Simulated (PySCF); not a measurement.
Several species in one continuum solvent.

Level: B3LYP/def2-SVPD in PySCF, non-relativistic, each on one gas-phase PBE0-D3(BJ)/def2-SVP geometry that isn't relaxed in the solvent. The solvent is an IEF-PCM continuum (Bondi radii, 1.10 Å for H, scaled by 1.2). Specific hydrogen bonds and non-electrostatic terms are outside this model. Spin–orbit coupling is left out although an atom past zinc is present.

**Question.** Order them by E(solvent) − E(gas) in dichloromethane (ε = 8.93), most negative first (kcal/mol).
A. `[SiH3:1][CH2:2][SiH:3]1[CH2:4][CH:5]=[CH:6][CH2:7]1` with Si1–C2–Si3–C4 172°
B. `[F:1][Ge:2]1([PH2:3])[O:4][CH2:5][CH2:6][O:7]1` with F1–Ge2–P3–H -60° and 33°, F1–Ge2–O4–C5 93°, Ge2–O4–C5–C6 33°, O4–C5–C6–O7 -39°, C5–C6–O7–Ge2 25°
C. `[CH3:1][CH2:2][S:3][C:4](=[O:5])[C:6]([F:7])([F:8])[F:9]` with C1–C2–S3–C4 -81°, C2–S3–C4–O5 1°

**Answer.** B (-6.2), C (-3.4), A (-1.4).

| SMILES | charge | ΔE (kcal/mol) | polarisation term (kcal/mol) | HOMO shift (eV) | dipole gas (D) | dipole solvent (D) | atoms | lowest singlet, gas (eV) | lowest singlet, solvent (eV) |
| --- | --- | --- | --- | --- | --- | --- | --- | --- | --- |
| [F][Ge]1([PH2])[O]CC[O]1 | 0 | -6.2 | -6.9 | +0.07 | 1.84 | 2.27 | 13 | 5.82 | 5.90 |
| CCSC(=O)C(F)(F)F | 0 | -3.4 | -3.9 | +0.15 | 3.11 | 3.87 | 14 | 4.59 | 4.63 |
| [SiH3]C[SiH]1CC=CC1 | 0 | -1.4 | -1.6 | +0.08 | 0.88 | 1.17 | 19 | 6.27 | 6.31 |

The polarisation term is half the interaction of the solute with the induced surface charges. Singlets are vertical TDDFT energies (frozen core, non-equilibrium response), the lowest in each medium.

Cost: 6 timed runs behind this (TDDFT B3LYP/def2-SVPD; inputs of 13 to 19 atoms) took 40 s to 2.7 min of wall time each (median 67 s), on one thread (processor not recorded).
